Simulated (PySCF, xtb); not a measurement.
Al(H)(Me)(Et) (C₃H₉Al), SMILES C[CH2][AlH][CH3].

xtb with GFN2-xTB at its own geometry gives an orbital gap of 4.48 eV and a dipole moment of 1.17 D.

Geometry: r2SCAN-D4/def2-SVP. The structure was generated by enumeration; whether it is a known compound was not checked. The values are those of a single conformer.

Problem. What does PySCF with B3LYP/def2-TZVP give? (Estimate from the structure and the level; the computed values follow.)

Solution. gap 6.03 eV (levels -7.12 and -1.09 eV), dipole 0.71 D.
